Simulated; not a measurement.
Consider the cleavage of the Si–Al bond: `[CH3][Al]([SiH3])[Cl]` + `C[O][AlH][SH]` → `C[O][AlH][S][SiH3]` + `[CH3][AlH][Cl]`.

Isolated molecules relaxed with PBE0-D4/def2-TZVP; ΔE leaves out vibrations. CCSD(T)/CBS is the MP2 limit (def2-TZVPP, def2-QZVPP) plus CCSD(T) − MP2 in def2-TZVPP, frozen cores. Functionals use def2-TZVPP. B3LYP here is the variant with VWN-RPA as its local correlation; programs differ in this. One conformer a species, not always the lowest.

`[CH3][Al]([SiH3])[Cl]`:

```xyz
10

C    -1.736    0.439   -0.767
Al   -0.253   -0.695   -0.232
Si    1.784    0.095    0.876
Cl   -0.381   -2.765   -0.623
H    -1.397    1.211   -1.467
H    -2.152    0.964    0.099
H    -2.540   -0.126   -1.244
H     2.746   -1.001    1.169
H     1.449    0.772    2.163
H     2.480    1.106    0.026
```

`C[O][AlH][SH]`:

Cartesian coordinates in Å:
```
C -0.287 1.202 0.733
O -0.508 0.597 -0.504
Al -0.126 -0.839 -1.284
S 1.060 -2.377 -0.280
H 0.287 0.565 1.420
H 0.266 2.138 0.602
H -1.242 1.437 1.213
H -0.635 -1.064 -2.751
H 1.186 -1.659 0.850
```

`C[O][AlH][S][SiH3]`:

```xyz
12

C     0.013    0.168    1.875
O     1.152    0.066    1.083
Al    1.878   -0.144   -0.402
S     0.785   -0.358   -2.282
Si   -1.228   -0.082   -1.631
H     0.266   -0.065    2.914
H    -0.773   -0.524    1.554
H    -0.395    1.183    1.845
H     3.445   -0.194   -0.459
H    -1.384    1.175   -0.854
H    -2.067   -0.009   -2.852
H    -1.691   -1.217   -0.792
```

`[CH3][AlH][Cl]`:

```xyz
7

C     0.795    0.495    0.061
Al   -0.884   -0.473    0.061
Cl   -1.346   -1.738   -1.556
H     0.616    1.574    0.119
H     1.394    0.296   -0.830
H     1.392    0.232    0.940
H    -1.968   -0.387    1.206
```

| level | ΔE (kcal/mol) |
| --- | --- |
| PBE0-D4 | -10.8 |
| ωB97X-V | -12.4 |
| B3LYP | -10.7 |
| HF/def2-TZVPP | -14.1 |
| MP2/def2-TZVPP | -14.5 |
| SCS-MP2/def2-TZVPP | -14.1 |
| CCSD/def2-TZVPP | -11.7 |
| HF/CBS(def2) | -14.3 |

Q: What does CCSD(T)/CBS give? (Estimate.)

A: The calculation gave: -12.7 kcal/mol. The listed levels differ from it by 1.9, 0.3, 2.0, -1.4, -1.8, -1.4, 1.0, -1.6 kcal/mol.

Largest T1 diagnostic among the species: 0.012.

The D4 term adds −1.6 kcal/mol with B3LYP and −0.8 kcal/mol with PBE0; it sums over pairs of atoms, weighted by their polarisabilities, and B3LYP, whose exchange is more repulsive, gets the larger term. From PBE to PBE0 (25 % exact exchange), in def2-TZVPP and without D4, ΔE moves by −1.5 kcal/mol.

CCSD(T)/CBS has its own doubt, a few kJ/mol and more with outer-core shells, so smaller differences from it don't rank the levels.

Wall times of runs on species here (7 to 12 atoms): PBE0-D4/def2-TZVPP single point (4 runs), 1.4 to 4.3 s each on 2 to 4 threads; wB97X-V/def2-TZVPP single point (4 runs), 3.5 to 11 s each on 2 to 4 threads; MP2/def2-QZVPP single point (4 runs), 7.5 to 30 s each on 2 to 4 threads; PBE0-D4/def2-TZVP relaxation (4 runs), 8 to 78 s each on 2 to 4 threads; CCSD(T)/def2-TZVPP single point (4 runs), 16 s to 3.3 min each on 2 to 4 threads; PBE0-D4/def2-TZVP vibrational analysis (3 runs), 54 to 76 s each on 2 threads. The processor was Arm Neoverse V1 (where recorded). Some hosts were shared, and the program was a development build.
